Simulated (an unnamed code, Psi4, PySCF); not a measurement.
C$_{6}$H$_{9}$FO$_{2}$ (SMILES C=C(F)C(=O)OC(C)C), singlet, at a GFN2-xTB geometry. Base run: PySCF with B3LYP/STO-3G.

Geometry (Å):
```xyz
18

C      3.0703    -0.0157    -0.3248
C      1.8257    -0.4665    -0.3009
F      1.5302    -1.7245    -0.6742
C      0.6565     0.3562     0.1303
O      0.7669     1.5012     0.4954
O     -0.4737    -0.3278     0.0655
C     -1.6853     0.3430     0.4536
C     -2.6537    -0.7321     0.9226
C     -2.2277     1.1371    -0.7295
H      3.8917    -0.6333    -0.6408
H      3.2651     0.9955    -0.0192
H     -1.4384     1.0301     1.2735
H     -2.2233    -1.2946     1.7468
H     -2.8653    -1.4188     0.1073
H     -3.5807    -0.2728     1.2532
H     -3.1553     1.6271    -0.4484
H     -2.4158     0.4719    -1.5692
H     -1.5089     1.8953    -1.0314
```
All else is at PySCF's defaults.

The same geometry, method and basis name were run in the unnamed code and Psi4 and PySCF, at each program's defaults and at the settings that a row names. The base is PySCF at its defaults. Differences at the defaults can come from grids, fitting, cores and function types together.

| code and settings | ΔE vs base (µEh) | basis functions | E (Eh) | SCF cycles | dipole (D) |
|---|---|---|---|---|---|
| PySCF, defaults (exact integrals, its default grid, spherical functions) | 0.0 | 54 | -477.92191 | 11 | 1.49 |
| Psi4, defaults (density fitting with its default set, its default grid, spherical functions) | -2661 | 54 | -477.92457 | 9 | 1.49 |
| unnamed code, defaults (factorised integrals, its default grid, spherical functions) | -1.5 | 54 | -477.92191 | - | - |
| PySCF, density fitting with def2-universal-jkfit | -2665 | 54 | -477.92458 | 11 | 1.49 |
| PySCF, fine grid | -6.3 | 54 | -477.92192 | 11 | 1.49 |
| Psi4, exact integrals, spherical functions, fine grid | -5.5 | 54 | -477.92192 | 12 | 1.49 |
| unnamed code, high accuracy | -6.0 | 54 | -477.92192 | - | - |
